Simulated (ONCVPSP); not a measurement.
**ytterbium: ONCV pseudisation with PBEsol, scalar-relativistic reference atom.**

```
Element                 : ytterbium (Yb)
Generator               : ONCVPSP 4.0.1
Type                    : optimised norm-conserving Vanderbilt (ONCV)
Functional              : PBEsol
Relativity              : scalar-relativistic
Frozen core             : [Kr] 4d10
Valence charge          : 24
Reference configuration : 4f14 5s2 5p6 5d0.5 6s1.5
Partial waves           : 5s+6s: rc 2.15 bohr, ncon 4, nbas 7, qcut 4.6 1/bohr, 3 projectors, debl 2.7 Ha; 5p: rc 1.80 bohr, ncon 4, nbas 8, qcut 6.1 1/bohr, 3 projectors, debl 3.5 Ha; 5d: rc 2.90 bohr, ncon 4, nbas 8, qcut 5.6 1/bohr, 2 projectors, debl 3.8 Ha; 4f: rc 1.15 bohr, ncon 4, nbas 9, qcut 17.2 1/bohr, 3 projectors, debl 1.2 Ha
Local potential         : polynomial inside 1.00 bohr (lpopt 5, dvloc0 -1 Ha)
Core correction         : none
```

All-electron outer shells of the reference configuration (PBEsol, scalar-relativistic, ld1.x):

```tsv
shell	level (eV)	outermost node (bohr)	outermost maximum (bohr)
4d	-177.63	0.24	0.49
5s	-54.76	0.58	1.07
5p	-27.27	0.62	1.24
6s	-3.93	1.47	3.28
4f	-2.88	–	0.49
5d	-0.66	0.70	2.15
```

(1) Is a potential produced?

## Answers

(1) No. ONCVPSP 4.0.1 stopped with "sratom123: lschfb convergence ERROR n,l,iter= 4 3 5": the all-electron bound-state solver failed for one shell.

Cost: the ONCVPSP run behind this lasted 0.09 s of wall time on one thread (processor not recorded).
